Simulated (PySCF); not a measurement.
NMR parameters of cis-Ti(py)2F4

cis-Ti(py)2F4, C10H10F4N2Ti.

Bonds: Ti1-N2, Ti1-F13, Ti1-N14, Ti1-F25, Ti1-F26, Ti1-F27, N2-C3, N2-C7, C3-C4, C4-C5, C5-C6, C6-C7, N14-C15, N14-C19, C15-C16, C16-C17, C17-C18, C18-C19. C3 carries H8; C4 carries H9; C5 carries H10; C6 carries H11; C7 carries H12; C15 carries H20; C16 carries H21; C17 carries H22; C18 carries H23; C19 carries H24.

GIAO calculations in PySCF 2.14 on the PBE0-D3(BJ)/def2-SVP structure: isolated species, non-relativistic, equivalent atoms averaged; basis pcSseg-1 (pcSseg-2 on Ti).

(1) Give the isotropic shieldings (ppm) with B3LYP, PBE, PBE0.

(2) And the chemical shifts, against references computed in the same way?

(3) Which part of the shielding of Ti1 depends on the functional?

Results:

(1) 
```tsv
atoms	environment	B3LYP	PBE	PBE0
Ti1	Ti bonded to 4 F, 2 N	96	-22	143
F13/F25	fluorine bonded to Ti	-146.4	-161.4	-133.4
F26/F27	fluorine bonded to Ti	-18.0	-41.9	-3.5
N2/N14	nitrogen bonded to 2 C, Ti	-60.8	-54.1	-52.0
C3/C7/C15/C19	carbon bonded to C, N, H	22.8	27.4	28.4
C5/C17	carbon bonded to 2 C, H	34.7	39.7	40.0
C4/C6/C16/C18	carbon bonded to 2 C, H	49.7	52.2	55.4
H8/H12/H20/H24	hydrogen on a carbon bonded to C, N	21.90	21.73	21.69
H10/H22	hydrogen on a carbon bonded to 2 C	23.78	23.64	23.52
H9/H11/H21/H23	hydrogen on a carbon bonded to 2 C	24.18	23.97	23.93
HOMO–LUMO gap (eV)	–	5.80	4.40	6.23
```

(2) 
```json
{"atoms": "Ti1", "nucleus, reference": "⁴⁹Ti, TiCl4", "B3LYP": "-1098", "PBE": "-965", "PBE0": "-1083"}
{"atoms": "F13/F25", "nucleus, reference": "¹⁹F, CFCl3", "B3LYP": "318.4", "PBE": "306.1", "PBE0": "310.6"}
{"atoms": "F26/F27", "nucleus, reference": "¹⁹F, CFCl3", "B3LYP": "189.9", "PBE": "186.7", "PBE0": "180.8"}
{"atoms": "N2/N14", "nucleus, reference": "¹⁵N, NH3", "B3LYP": "324.4", "PBE": "319.2", "PBE0": "317.7"}
{"atoms": "C3/C7/C15/C19", "nucleus, reference": "¹³C, TMS", "B3LYP": "156.4", "PBE": "152.7", "PBE0": "156.0"}
{"atoms": "C5/C17", "nucleus, reference": "¹³C, TMS", "B3LYP": "144.5", "PBE": "140.3", "PBE0": "144.4"}
{"atoms": "C4/C6/C16/C18", "nucleus, reference": "¹³C, TMS", "B3LYP": "129.5", "PBE": "127.8", "PBE0": "129.0"}
{"atoms": "H8/H12/H20/H24", "nucleus, reference": "¹H, TMS", "B3LYP": "9.48", "PBE": "9.47", "PBE0": "9.58"}
{"atoms": "H10/H22", "nucleus, reference": "¹H, TMS", "B3LYP": "7.61", "PBE": "7.56", "PBE0": "7.75"}
{"atoms": "H9/H11/H21/H23", "nucleus, reference": "¹H, TMS", "B3LYP": "7.20", "PBE": "7.23", "PBE0": "7.34"}
```

(3) Diamagnetic: B3LYP 1606, PBE 1608, PBE0 1606 ppm; paramagnetic: B3LYP -1510, PBE -1630, PBE0 -1463 ppm. The diamagnetic part, set mainly by inner electrons, hardly moves; the paramagnetic part goes with low-lying magnetically allowed excitations and carries the spread.

Unscaled 19F shifts against computed CFCl3 carry errors that often reach 10 to 50 ppm. Experimental scales use liquid or dissolved standards, which lie at an offset from isolated NH3 (liquid NH3: subtract about 20 ppm). Unscaled 15N shifts of sp2 nitrogen come out 20 to 40 ppm too high even then.

Wall times with 27 atoms in the input: B3LYP/pcSseg-1 Ti:pcSseg-2 NMR shielding, 3.2 min; PBE/pcSseg-1 Ti:pcSseg-2 NMR shielding, 3.8 min; PBE0/pcSseg-1 Ti:pcSseg-2 NMR shielding, 4.6 min. They ran on 2 threads of Intel Xeon Platinum 8259CL. This isn't a like-for-like benchmark. The hosts were shared, so the times are rough.
